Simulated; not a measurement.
Exchange energies: the exact (Fock) value of the Kohn-Sham orbitals and density-functional approximations, as 100 (|E| - |E exact|)/|E exact|, negative where the magnitude is too small. Species: Sb3+ [Kr] 4d10 5s2; Ac3+ [Rn]. Method: non-relativistic Kohn-Sham, PBE, spin-polarised, spherical densities, point nucleus; computed with a radial shooting solver on a logarithmic mesh with Libxc functionals. Every spin shell is full or empty, so the densities are truly spherical. Functionals are evaluated on that one density, not self-consistently.

functional,Sb3+,Ac3+
exact (hartree),-162.943,-407.933
LDA,-4.83,-3.68
B88,+0.03,+0.02
PBE,-0.42,-0.38
PW91,0.00,0.00
PW86,-0.19,-0.47
G96,+0.35,+0.43
APBE,+0.31,+0.18
SCAN,+0.17,0.00
r2SCAN,-0.10,-0.24
MVS,+0.07,+0.02

Of two timed runs behind this, the shorter took 0.15 s of wall time and the longer 0.21 s, on one thread (processor not recorded).
